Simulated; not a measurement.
Reactions of `C[S][Sn][NH2]`.

Isolated molecules relaxed with PBE0-D4/def2-TZVP; ΔE leaves out vibrations. CBS: MP2 limit from def2 TZ/QZ plus the TZ coupled-cluster correction, frozen cores. This one scheme is used for every species. DFT in def2-TZVPP. def2 core potentials past Kr. For Sn outer-core shells are correlated without core-valence functions, which leaves a few kJ/mol of doubt a bond. One conformer a species, not always the lowest.

| reaction | r2SCAN-D4 (eV) | PBE0-D4 (eV) | HF/CBS(def2) (eV) |
| --- | --- | --- | --- |
| `C[S][Sn][NH2]` + `[OH][AlH][CH2]F` → `C[O][AlH][CH2]F` + `[NH2][Sn][SH]` | 0.37 | 0.38 | 0.19 |
| `C[S][Sn][NH2]` + H–F → `[NH2][Sn][F]` + CH₃SH | -0.21 | -0.10 | -0.41 |
| `C[S][Sn][NH2]` + `NB(O)O[SiH3]` → `C[S][Sn][O][SiH3]` + `NB(N)O` | -0.07 | -0.09 | -0.04 |
| `C[S][Sn][NH2]` + `CO[Si]O` → `C[O][Sn][S]C` + `N[Si]O` | 0.30 | 0.31 | 0.37 |
| `C[S][Sn][NH2]` + `[OH][Sn][F]` → `C[O][Sn][F]` + `[NH2][Sn][SH]` | 0.24 | 0.25 | 0.09 |
| `C[S][Sn][NH2]` + H₂S → `[NH2][Sn][SH]` + CH₃SH | -0.09 | -0.09 | -0.20 |
| `C[S][Sn][NH2]` + H–F → `C[S][Sn][F]` + NH₃ | -0.82 | -0.74 | -0.87 |

Give the CCSD(T)/CBS values in the same order. (An estimate is asked.)

Computed: 0.42, -0.12, -0.08, 0.31, 0.27, -0.07, -0.70 eV.

Largest T1 diagnostic: 0.018, for `[OH][Sn][F]`.

Wall times of runs on species here (2 to 11 atoms): PBE0-D4/def2-TZVPP single point (18 runs), 0.15 to 8 s each on 2 to 4 threads, plus one NVIDIA H100 GPU for one of the runs; PBE0-D4/def2-TZVP vibrational analysis (15 runs), 1.2 s to 2.7 min each on 2 to 4 threads. They ran on various AMD EPYC, Arm Neoverse and Intel Xeon processors (where recorded). Some hosts and some GPUs were shared, and the program was a development build.
